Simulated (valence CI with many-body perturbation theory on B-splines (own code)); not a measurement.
Ra38+: calculated level list

Calculated by configuration interaction combined with many-body perturbation theory (CI+MBPT): four valence electrons over a frozen Dirac-Fock core [Kr] 4d10, a basis of 8 s, 8 p, 9 d, 9 f, 6 g, 3 h, 2 i functions for each j, with the one-electron correlation potential Σ1, the two-electron term Σ2, the three-electron term Σ3, Breit, model QED; selected CI, second order for the rest (own B-spline code, finite nucleus).

The last digits are not significant, and no measured levels were compared; by estimate large intervals hold to a few tenths of a per cent, small ones and those within an open d or f shell to about a per cent. Core correlation moves these levels by up to 7200 cm⁻¹, and in measured spectra 5 to 20 % of such shifts remained as error; rates that hang on mixing are uncertain with them. Only levels of the ground parity were solved; by the run's estimate the other parity begins above the list, which can be wrong where configurations are misplaced.

Levels 1 to 45 of 64, with energies above the lowest level, (4f5/2^4) J=4. "Leading %" is the weight of the configuration and term that name the level; weights of strongly mixed levels are sums over their largest components and can fall short. In the jj column 3d3/2^4 stands for four electrons in 3d with j = 3/2.

| No. | Configuration | Term | J | E (cm⁻¹) | Leading % | Second component | Leading jj |
| --- | --- | --- | --- | --- | --- | --- | --- |
| 1 | 4f4 | 5I | 4 | 0.0 | 54 | 33 % 4f4 3H | 4f5/2^4 (86 %) |
| 2 | 4f4 | 3F | 2 | 43383 | 34 | 18 % 4f4 3D | 4f5/2^4 (96 %) |
| 3 | 4f4 | 5I | 5 | 61850 | 78 | 19 % 4f4 3H | 4f5/2^3 4f7/2 (91 %) |
| 4 | 4f4 | 5I | 4 | 90828 | 27 | 24 % 4f4 3G | 4f5/2^3 4f7/2 (83 %) |
| 5 | 4f4 | 5I | 6 | 92591 | 52 | 32 % 4f4 3K | 4f5/2^3 4f7/2 (76 %) |
| 6 | 4f4 | 5F | 1 | 96395 | 66 | 29 % 4f4 3D | 4f5/2^3 4f7/2 (96 %) |
| 7 | 4f4 | 3K | 7 | 104100 | 38 | 28 % 4f4 3L | 4f5/2^3 4f7/2 (86 %) |
| 8 | 4f4 | 3G | 3 | 107880 | 38 | 35 % 4f4 5F | 4f5/2^3 4f7/2 (96 %) |
| 9 | 4f4 | 5G | 2 | 110710 | 44 | 15 % 4f4 5F | 4f5/2^3 4f7/2 (95 %) |
| 10 | 4f4 | 3K | 8 | 111380 | 27 | 25 % 4f4 3M | 4f5/2^3 4f7/2 (91 %) |
| 11 | 4f4 | 5G | 3 | 115290 | 45 | 24 % 4f4 3F | 4f5/2^3 4f7/2 (97 %) |
| 12 | 4f4 | 5S | 2 | 120930 | 30 | 30 % 4f4 3P | 4f5/2^3 4f7/2 (88 %) |
| 13 | 4f4 | 3P | 0 | 124040 | 53 | 39 % 4f4 5D | 4f5/2^4 (91 %) |
| 14 | 4f4 | 3G | 5 | 136350 | 28 | 18 % 4f4 3I | 4f5/2^3 4f7/2 (83 %) |
| 15 | 4f4 | 3K | 6 | 152000 | 47 | 41 % 4f4 5I | 4f5/2^2 4f7/2^2 (82 %) |
| 16 | 4f4 | 5F | 4 | 155460 | 39 | 18 % 4f4 3F | 4f5/2^3 4f7/2 (62 %) |
| 17 | 4f4 | 5I | 7 | 165670 | 52 | 41 % 4f4 3L | 4f5/2^2 4f7/2^2 (76 %) |
| 18 | 4f4 | 3M | 8 | 175670 | 40 | 38 % 4f4 5I | 4f5/2^2 4f7/2^2 (81 %) |
| 19 | 4f4 | 5D | 1 | 177960 | 71 | 29 % 4f4 3P | 4f5/2^3 4f7/2 (93 %) |
| 20 | 4f4 | 5G | 4 | 181270 | 42 | 14 % 4f4 1G | 4f5/2^3 4f7/2 (55 %) |
| 21 | 4f4 | 3H | 4 | 183930 | 33 | 15 % 4f4 3F | 4f5/2^2 4f7/2^2 (76 %) |
| 22 | 4f4 | 5F | 2 | 187160 | 41 | 24 % 4f4 1D | 4f5/2^2 4f7/2^2 (87 %) |
| 23 | 4f4 | 5G | 5 | 189190 | 34 | 20 % 4f4 3G | 4f5/2^2 4f7/2^2 (64 %) |
| 24 | 4f4 | 3G | 3 | 189800 | 44 | 25 % 4f4 5G | 4f5/2^2 4f7/2^2 (95 %) |
| 25 | 4f4 | 5F | 5 | 192830 | 37 | 28 % 4f4 3I | 4f5/2^2 4f7/2^2 (66 %) |
| 26 | 4f4 | 3F | 2 | 193180 | 28 | 23 % 4f4 5S | 4f5/2^2 4f7/2^2 (80 %) |
| 27 | 4f4 | 3H | 6 | 193920 | 36 | 27 % 4f4 5G | 4f5/2^3 4f7/2 (70 %) |
| 28 | 4f4 | 3P | 1 | 197950 | 63 | 21 % 4f4 5F | 4f5/2^2 4f7/2^2 (94 %) |
| 29 | 4f4 | 5D | 3 | 199160 | 32 | 26 % 4f4 3F | 4f5/2^2 4f7/2^2 (60 %) |
| 30 | 4f4 | 3M | 9 | 205290 | 69 | 31 % 4f4 3L | 4f5/2^2 4f7/2^2 (99 %) |
| 31 | 4f4 | 3L | 8 | 206230 | 64 | 31 % 4f4 1L | 4f5/2^2 4f7/2^2 (96 %) |
| 32 | 4f4 | 3F | 4 | 210480 | 48 | 15 % 4f4 1G | 4f5/2^2 4f7/2^2 (87 %) |
| 33 | 4f4 | 3P | 0 | 211580 | 92 | 8 % 4f4 5D | 4f5/2^2 4f7/2^2 (97 %) |
| 34 | 4f4 | 5D | 2 | 212110 | 37 | 21 % 4f4 1D | 4f5/2^2 4f7/2^2 (67 %) |
| 35 | 4f4 | 3H | 5 | 212160 | 49 | 22 % 4f4 5G | 4f5/2^2 4f7/2^2 (78 %) |
| 36 | 4f4 | 3I | 6 | 217290 | 58 | 29 % 4f4 3H | 4f5/2^2 4f7/2^2 (92 %) |
| 37 | 4f4 | 3F | 2 | 217370 | 35 | 19 % 4f4 3D | 4f5/2^2 4f7/2^2 (82 %) |
| 38 | 4f4 | 3I | 7 | 226520 | 49 | 30 % 4f4 1K | 4f5/2^2 4f7/2^2 (91 %) |
| 39 | 4f4 | 3F | 3 | 232650 | 36 | 32 % 4f4 3D | 4f5/2^2 4f7/2^2 (66 %) |
| 40 | 4f4 | 3H | 6 | 233710 | 45 | 30 % 4f4 1I | 4f5/2^2 4f7/2^2 (68 %) |
| 41 | 4f4 | 3M | 10 | 238640 | 61 | 39 % 4f4 1N | 4f5/2^2 4f7/2^2 (89 %) |
| 42 | 4f4 | 3H | 4 | 241840 | 32 | 25 % 4f4 3G | 4f5/2^2 4f7/2^2 (62 %) |
| 43 | 4f4 | 3K | 7 | 246480 | 58 | 23 % 4f4 5I | 4f5/2 4f7/2^3 (87 %) |
| 44 | 4f4 | 3H | 4 | 246650 | 43 | 18 % 4f4 3F | 4f5/2^2 4f7/2^2 (82 %) |
| 45 | 4f4 | 3K | 6 | 247520 | 41 | 40 % 4f4 5G | 4f5/2^2 4f7/2^2 (75 %) |

Where two levels of one J and parity lie close, their mixing, g and order are uncertain.

The ionisation energy to 4f3 4I°_9/2 of the next ion comes out as 1661.5 eV (NIST: 1680 ± 80 eV (theoretical)). All 64 levels together are meant to be complete up to 300590 cm⁻¹.

Cost: the calculation behind this needed 4 min (wall time) on one thread of Intel Xeon Platinum 8488C (Sapphire Rapids). The host was shared with other jobs.
